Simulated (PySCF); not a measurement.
These compounds are isomers of formula C₅H₃F₆P.

A. `FC(/P=C(/C=C)C(F)(F)F)(F)F`
B. `InChI=1S/C5H3F6P/c1-2-12-3(4(6,7)8)5(9,10)11/h2H,1H2`
C. SMILES CP(C(F)=C(F)F)C(F)=C(F)F

Spectrum 1. $^{13}$C{$^{1}$H} NMR (computed): δ 175.6 (C), 152.9 (CH), 152.9 (CH2), 132.3 (C), 130.2 (C).

Spectrum 2. $^{13}$C{$^{1}$H} NMR (computed): δ 168.6 (C), 133.1 (C), 8.2 (CH3).

Spectrum 3. $^{13}$C{$^{1}$H} NMR (computed): δ 198.1 (C), 140.8 (CH), 138.3 (C), 134.6 (CH2), 130.0 (C).

PySCF 2.14 calculation with σ from GIAO-PBE0/pcSseg-1 and structure optimised with GFN2-xTB; single conformer, averaged over atoms made equivalent by symmetry, fast rotation or ring inversion, isolated molecule, non-relativistic Hamiltonian.

Scale: $^{13}$C against TMS (reference shieldings calculated alike). Splittings of carbon signals by F and P are missing where no couplings were computed. Shifts are as computed. Against solution values, carbons near 30 ppm lie about +3 ppm off and those near 130 ppm about +5 ppm. Of 1211 compounds with measured shifts, 218 miss one by over three times the rms of a fit or turn the order of signals round; such compounds aren't used in these exercises.

Q: Which spectrum belongs to which compound?

A: 1–B, 2–C, 3–A.

- Spectrum 1 (B): 5 $^{13}$C signals; δC 152.9 is an alkene CH; δC 152.9 is a terminal =CH2 carbon.
- Spectrum 2 (C): 3 $^{13}$C signals; δC 133.1 is a fully substituted alkene carbon; δC 168.6 is a fully substituted alkene carbon.
- Spectrum 3 (A): 5 $^{13}$C signals; δC 140.8 is an alkene CH; δC 138.3 is a CF3 carbon.

Run times: 3 timed runs behind this (PBE0/pcSseg-1 NMR shielding; inputs of 15 atoms) needed 48 s to 2.1 min of wall time each, on one thread of AMD EPYC 7R43 or Arm Neoverse V1 (where recorded). Some hosts were shared with other jobs.
